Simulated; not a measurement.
Someone proposes this structure and relaxes it. Ga(Me)2 (intended: SMILES [CH3][Ga][CH3]), all coordinates scaled by 0.88.

```xyz
9

Ga     0.6372    -0.0962     0.7579
C      1.2610     0.1771    -1.0190
H      1.8897    -0.5004    -1.2824
H      1.6797     1.0346    -1.1199
H      0.5004     0.1358    -1.6059
C     -1.2417    -0.1750     1.0400
H     -1.5957    -0.9400     0.5752
H     -1.6587     0.6156     0.6837
H     -1.4720    -0.2514     1.9705
```
Charge 0, spin multiplicity 2.

The numbers are results of B3LYP (VWN5)/def2-TZVP, unrestricted, not measurements.

After 28 energy evaluations the energy has fallen by 55.9 kcal/mol and the intended bonds are there. The end point (Cs): minimum.

Final geometry:
```xyz
9

Ga     0.6501    -0.4419     0.7244
C      1.3357     0.0961    -1.1010
H      2.3942    -0.1185    -1.2357
H      1.1663     1.1686    -1.2350
H      0.7602    -0.4392    -1.8620
C     -1.3036    -0.1181     1.1369
H     -1.9092    -0.6618     0.4059
H     -1.5112     0.9503     1.0267
H     -1.5826    -0.4356     2.1399
```

At the end point <S²> = 0.75. Bonds are judged by distance (1.2 times the sum of covalent radii, 1.32 for bridging hydrogen, 1.5 where pieces are held stiffly; atoms across a flat four-ring of two O, N, S or halogen bridges, and doubly bridged s-block atoms, are not joined).
